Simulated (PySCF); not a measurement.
Planning a geometry optimisation on W(CMe)F3, `C[C]#[W]([F])([F])[F]`.

Method: PBE0-D3(BJ)/def2-SVP geometry optimisation, gas phase, def2 core potentials past Kr (PySCF 2.14.0). Work: geometry optimisation from a GFN2-xTB start shaken at random, density fitting. The input is one job of a driver script: a line of settings, then coordinates in Å.

Input:
```
{"job": {"xc": "PBE0", "basis": "def2-SVP", "d3": "d3bj", "grid": 1, "maxiter": 30, "shake": 0.03, "kind": "geom"}, "charge": 0, "multiplicity": 1}
W      0.068710    -0.067820    -1.598440
C     -0.017850    -0.017930     0.245800
C     -0.067880    -0.016140     1.667040
H      0.618010     0.871930     2.068010
H     -1.039440    -0.010940     2.037630
H      0.473090    -0.890490     2.066620
F      1.859200     0.011110    -2.177210
F     -0.861760     1.601720    -2.193120
F     -0.899350    -1.550880    -2.141980
```

Hardware: Arm Neoverse V2, one thread, no GPU (shared host). PySCF's memory limit was set to 2320 MB.

Q: How large is the basis?

A: 117 functions.

Question: Which is nearest to the wall time?
A. 85 min
B. 11 min
C. 85 s

Answer: C. The run took 85 s. The run took 12 energy-and-gradient evaluations and 91 SCF cycles, 7.1 s an evaluation on average.

Q: How much memory does it need at the peak?

A: About 0.46 GiB. Peak memory is the resident size of the whole Python process, interpreter and libraries included.

Q: At this speed, how long would 500 such jobs take on 96 cores, one job a core?

A: 500/96 gives 6 rounds of 85 s, about 8.5 min of wall time and 12 core-hours, if the jobs don't slow each other.

The output:
```
step   0  E = -444.04481750  max force = 0.109629
step   1  E = -444.07074951  max force = 0.059931
step   2  E = -444.07379784  max force = 0.034082
step   3  E = -444.07503499  max force = 0.009353
step   4  E = -444.07531787  max force = 0.002998
step   5  E = -444.07537234  max force = 0.000665
step   6  E = -444.07539110  max force = 0.001080
step   7  E = -444.07539224  max force = 0.001300
step   8  E = -444.07539464  max force = 0.000705
step   9  E = -444.07540810  max force = 0.000610
step  10  E = -444.07541341  max force = 0.000568
step  11  E = -444.07542024  max force = 0.000368
optimisation converged
```

Energies in Eh; «max force» is the largest Cartesian gradient component in Eh/bohr.

The host was shared with other jobs, so the times are rough.

The run converged: final energy -444.07542 Eh after 11 steps; dipole 1.21 D.
